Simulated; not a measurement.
`C[O][AlH][GeH3]` + NH₃ → `C[O][AlH][NH2]` + GeH₄  (cleavage of the Al–Ge bond)

Computed with an electronic-structure code on PBE0-D4/def2-TZVP structures; ΔE is electronic, products minus reactants. CCSD(T)/CBS is the MP2 limit (def2-TZVPP, def2-QZVPP) plus CCSD(T) − MP2 in def2-TZVPP, frozen cores. This one scheme is used for every species. DFT in def2-TZVPP. B3LYP here is the variant with VWN-RPA as its local correlation; programs differ in this. For Ge outer-core shells are correlated without core-valence functions, which leaves a few kJ/mol of doubt a bond. Scalar relativity is left out up to krypton. Each species was taken in one conformer, which may not be the lowest.

```
             level  ΔE (kcal/mol)  difference from CCSD(T)/CBS
            PBE-D4          -11.6                          3.1
         r2SCAN-D4          -15.0                         -0.3
           PBE0-D4          -12.7                          2.0
          B3LYP-D4          -15.2                         -0.5
           ωB97X-V          -15.6                         -0.9
           ωB97M-V          -15.8                         -1.1
            B2PLYP          -16.3                         -1.6
               PBE          -12.0                          2.7
            r2SCAN          -15.1                         -0.4
              PBE0          -13.1                          1.6
             B3LYP          -15.8                         -1.1
     HF/def2-TZVPP          -18.8                         -4.1
    MP2/def2-TZVPP          -16.4                         -1.7
SCS-MP2/def2-TZVPP          -17.0                         -2.3
   CCSD/def2-TZVPP          -15.6                         -0.9
CCSD(T)/def2-TZVPP          -15.1                         -0.4
     HF/def2-QZVPP          -19.3                         -4.6
    MP2/def2-QZVPP          -16.4                         -1.7
SCS-MP2/def2-QZVPP          -17.1                         -2.4
      HF/CBS(def2)          -19.3                         -4.6
     MP2/CBS(def2)          -16.1                         -1.4
    CCSD/CBS(def2)          -15.2                         -0.5
       CCSD(T)/CBS          -14.7                            0
```

Largest T1 diagnostic among the species: 0.013.

From PBE to PBE0 (25 % exact exchange), in def2-TZVPP and without D4, ΔE moves by −1.1 kcal/mol. In def2-TZVPP, CCSD(T) changes the Hartree–Fock value by +3.7 kcal/mol (the triples alone add +0.5 kcal/mol) and MP2 changes it by +2.4 kcal/mol.

CCSD(T)/CBS has its own doubt, a few kJ/mol and more with outer-core shells, so smaller differences from it don't rank the levels.

Wall times of runs on species here (4 to 11 atoms): PBE-D4/def2-TZVPP single point (4 runs), 0.8 to 7 s each on 2 to 4 threads; B97M-V/def2-TZVPP single point (3 runs), 1.2 to 17 s each on 2 threads; r2SCAN-D4/def2-TZVPP single point (4 runs), 1.4 to 10 s each on 2 to 4 threads; wB97M-V/def2-TZVPP single point (4 runs), 1.9 to 20 s each on 2 to 4 threads; MP2/def2-QZVPP single point, 25 s on 4 threads; PBE0-D4/def2-TZVP relaxation (4 runs), 2.4 to 95 s each on 2 to 4 threads. They ran on AMD EPYC 7R13 or Arm Neoverse V1 (where recorded). Some hosts were shared, so the times are rough. The program was a development build.
